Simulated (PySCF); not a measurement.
TDDFT excited states: C3H9Ga3O3

Species: (MeGaO)3 ring, C3H9Ga3O3.
Cartesian coordinates in Å at the PBE0-D3(BJ)/def2-SVP level; atoms count from 1:
```xyz
18
C3H9Ga3O3 angstrom
Ga    -0.2705   -1.7338    0.5552
C     -0.4841   -3.5664    1.1748
O      0.5249   -1.3192   -0.9955
Ga     0.8020    0.3367   -1.6196
C      1.7458    0.6919   -3.2837
O      0.1582    1.6378   -0.5696
Ga    -0.6468    1.3996    1.0126
C     -1.2485    2.8747    2.1308
O     -0.8326   -0.3160    1.4948
H     -1.4302   -3.6811    1.7222
H     -0.4589   -4.2665    0.3285
H      0.3399   -3.8185    1.8599
H      1.2360    1.4796   -3.8565
H      1.8149   -0.2199   -3.8923
H      2.7646    1.0422   -3.0578
H     -2.2060    2.6269    2.6103
H     -0.5074    3.0552    2.9245
H     -1.3576    3.7938    1.5391
```

Theory: PySCF 2.14.0, density-fitted response routines, TDDFT CAM-B3LYP/def2-SVPD, vertical, gas phase, core orbitals frozen in the response. The CAM-B3LYP/def2-SVPD calculation is non-relativistic and has no spin–orbit coupling, an omission that weighs most on gallium.

Problem. List the vertical singlet excitations with oscillator strengths and describe the spectrum.

Solution. 

| state | E (eV) | λ (nm) | f | main configurations (H = HOMO, L = LUMO) |
| --- | --- | --- | --- | --- |
| S1 | 6.14 | 201.8 | 0.171 | H-1/H→L (≥81%) |
| S2 | 6.15 | 201.7 | 0.171 | H-1/H→L (≥81%) |
| S3 | 6.47 | 191.6 | 0.0000 | H-3/H-2→L (≥83%) |
| S4 | 6.47 | 191.5 | 0.0001 | H-3/H-2→L (≥83%) |
| S5 | 6.77 | 183.3 | 0.0003 | H-1/H→L+3 (≥25%), H-1/H→L+5 (≥22%), H-1/H→L+4 (≥18%) |
| S6 | 6.77 | 183.2 | 0.0003 | H-1/H→L+4 (≥23%), H-1/H→L+5 (≥22%), H-1/H→L+3 (≥21%) |
| S7 | 6.78 | 182.9 | 0.0000 | H-1/H→L+4 (≥35%), H-1/H→L+3 (≥30%), H-5→L+4 (9%) |
| S8 | 6.89 | 179.9 | 0.0096 | H-1/H→L+3 (≥37%), H-1/H→L+4 (≥36%) |
| S9 | 7.01 | 176.9 | 0.145 | H-4→L (33%), H-5→L (13%), H-1/H→L+5 (≥11%) |
| S10 | 7.01 | 176.9 | 0.151 | H-5→L (33%), H-4→L (14%), H-1/H→L+5 (≥9%) |
| S11 | 7.05 | 176.0 | 0.037 | H-1/H→L+5 (≥41%), H-4→L (11%), H-1/H→L+4 (≥11%) |
| S12 | 7.05 | 175.9 | 0.040 | H-1/H→L+5 (≥40%), H-5→L (12%), H-1/H→L+4 (≥10%) |
| S13 | 7.20 | 172.2 | 0.0001 | H-3/H-2→L+3 (≥42%), H-3/H-2→L+4 (≥41%) |
| S14 | 7.39 | 167.8 | 0.015 | H-1/H→L+1/L+2 (≥56%) |

Triplets (Tamm–Dancoff): T1 5.71 eV, H-1/H→L (≥79%); T2 5.71 eV, H-1/H→L (≥79%); T3 6.15 eV, H-3/H-2→L (≥74%), H-3/H-2→L+6 (≥8%); T4 6.15 eV, H-3/H-2→L (≥74%), H-3/H-2→L+6 (≥8%).

The lowest singlet level (S1/S2) lies at 6.14 eV (202 nm, ultraviolet) and is strong. The lowest level is also the most intense of those listed (f = 0.342 summed). S1/S2, S3/S4, S5/S6, S9/S10 and S11/S12 lie within about 0.01 eV of each other in each set. Löwdin shares by element: HOMO (one of a set within 0.03 eV) oxygen 64%, carbon 10% or more (atoms not listed hold the other 26%); LUMO gallium 70%, oxygen 4% or more (atoms not listed hold the other 26%). The listed states span 1.24 eV, and the widest gap between neighbours is 0.32 eV (S2 to S3). Weighted by f, the mean energy of these states is 6.62 eV. Orbital energies (eV): HOMO-3 -9.82, HOMO-2 -9.82, HOMO-1 -9.21, HOMO -9.20, LUMO -0.22, LUMO+1 0.76, LUMO+2 0.76. Orbitals of the list HOMO-3 to LUMO+2 that lie within 0.01 eV of each other are written together with a slash and their weights summed (≥ marks a lower bound); for degenerate orbitals outside that list single weights are arbitrary. The window holds the lowest 15 singlets. The highest level found (7.46 eV, f 0.138 so far) is left out, since the window may have cut off a degenerate partner.

One conformer stands for the species.

Time and hardware: the TDDFT CAM-B3LYP/def2-SVPD run behind this (18 atoms in its input) took 1.7 min (wall time) on 2 threads of Intel Xeon 6975P-C, with a peak memory of 2.5 GiB. The host was shared with other jobs, which can slow a run.
